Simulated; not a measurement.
Calculated with an electronic-structure code (gas phase, PBE0-D4/def2-TZVP geometries, no zero-point term in ΔE). CCSD(T)/CBS is the MP2 limit (def2-TZVPP, def2-QZVPP) plus CCSD(T) − MP2 in def2-TZVPP, frozen cores. Functionals use def2-TZVPP. B3LYP here is the variant with VWN-RPA as its local correlation; programs differ in this. For Se outer-core shells are correlated without core-valence functions, which leaves a few kJ/mol of doubt a bond. Scalar relativity is left out up to krypton. Each species was taken in one conformer, which may not be the lowest.

Reaction (formal exchange of groups at the Si–Se bond): `C[SiH2][Se]C#N` + `CNCF` → `C[SiH2]NCF` + `C[Se]C#N`

| level | ΔE (eV) |
| --- | --- |
| B2PLYP | -0.10 |
| PBE | 0.00 |
| PBE0 | 0.00 |
| B3LYP | -0.08 |
| SCS-MP2/def2-TZVPP | -0.12 |
| CCSD(T)/def2-TZVPP | -0.10 |
| MP2/def2-QZVPP | -0.09 |
| HF/CBS(def2) | -0.11 |

**Question.** What does CCSD(T)/CBS give? (Estimate.)

**Answer.** The calculation gave: -0.07 eV. The listed levels differ from it by -0.03, 0.07, 0.07, -0.01, -0.05, -0.03, -0.02, -0.04 eV.

Largest T1 diagnostic among the species: 0.012.

CCSD(T)/CBS has its own doubt, a few kJ/mol and more with outer-core shells, so smaller differences from it don't rank the levels.

Wall times of runs on species here (7 to 13 atoms): PBE0-D4/def2-TZVPP single point (4 runs), 2.5 to 3.6 s each; CCSD(T)/def2-TZVPP single point (4 runs), 67 s to 4.9 min each. They ran on 2 to 4 threads of various AMD EPYC and Arm Neoverse processors. The hosts were shared, and the program was a development build.
